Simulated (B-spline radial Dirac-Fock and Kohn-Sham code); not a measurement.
# Binding energies of Pu⁷²⁺ at several levels of theory

System: the Pu⁷²⁺ ion, 1s2 2s2 2p6 3s2 3p6 3d4.

The density-functional columns are spherical, spin-unpolarised Dirac-Kohn-Sham results without Breit or QED terms: −ε is minus the orbital energy of the initial state and ΔSCF the difference of two total energies. The reference in the last column comes from relaxed Dirac-Fock hole states (ΔSCF) with Breit and QED corrections and a finite nucleus. All numbers are from a radial B-spline solver, in eV; a selection of levels is shown. For the 1s level of heavy atoms much of the gap between ΔSCF and the reference is the Breit and QED part, -794.7 eV here; for other levels the error of the functional can be larger.

```csv
level,LDA −ε,LDA ΔSCF,Dirac-Fock
K (1s),127540.8,128396.8,127600.2
L1 (2s),28541.8,28747.6,28753.8
L2 (2p1/2),27820.1,28077.3,27954.9
L3 (2p3/2),23515.8,23723.2,23691.7
M1 (3s),10871.8,10956.7,10983.2
M2 (3p1/2),10576.8,10668.0,10647.9
M3 (3p3/2),9468.8,9549.9,9548.5
"M4,5 (3d)",8912.9,9005.9,8997.4
```

Values without a named source are computed, but for edge energies of neutral atoms, which are taken from tables.
